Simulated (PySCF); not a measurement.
Isomers of C7H8FOP, from PBE0-D3(BJ)/def2-SVP geometry optimisation, gas phase (PySCF). One conformer each, no zero-point energy, no frequencies.

Question: Which is lower in electronic energy at this level?
A. `[CH2:1]=[CH:2][c:3]1[c:4]([O:5][CH3:6])[cH:7][pH:8][c:9]1[F:10]` with C1–C2–C3–C4 179°, C3–C4–O5–C6 180°: A = 1434, B = 1052, C = 612.2 MHz, dipole 2.62 D
B. `[CH3:1][P@@H:2](=[O:3])[c:4]1[cH:5][cH:6][c:7]([F:8])[cH:9][cH:10]1` with C1–P2–C4–C5 -124°: A = 3031, B = 607.0, C = 531.7 MHz, dipole 3.57 D

Answer: B. That is `c1c(ccc(F)c1)[P@@H](C)=O`, 56.7 kcal/mol below the other.

```json
{"SMILES": "C[P@@H](=O)c1ccc(F)cc1", "mapped SMILES": "[CH3:1][P@@H:2](=[O:3])[c:4]1[cH:5][cH:6][c:7]([F:8])[cH:9][cH:10]1", "E (Eh)": "-786.95086", "relative (kcal/mol)": "0.0", "relative (kJ/mol)": "0.0", "dipole (D)": "3.57"}
{"SMILES": "C=Cc1c(OC)c[pH]c1F", "mapped SMILES": "[CH2:1]=[CH:2][c:3]1[c:4]([O:5][CH3:6])[cH:7][pH:8][c:9]1[F:10]", "E (Eh)": "-786.86049", "relative (kcal/mol)": "56.7", "relative (kJ/mol)": "237.3", "dipole (D)": "2.62"}
```

Cost: of two timed runs behind this (PBE0-D3(BJ)/def2-SVP geometry optimisation; inputs of 18 atoms), the shorter took 2.7 min of wall time and the longer 3 min, on one thread of Arm Neoverse V1 or Arm Neoverse V2. The hosts were shared, so the times are rough.
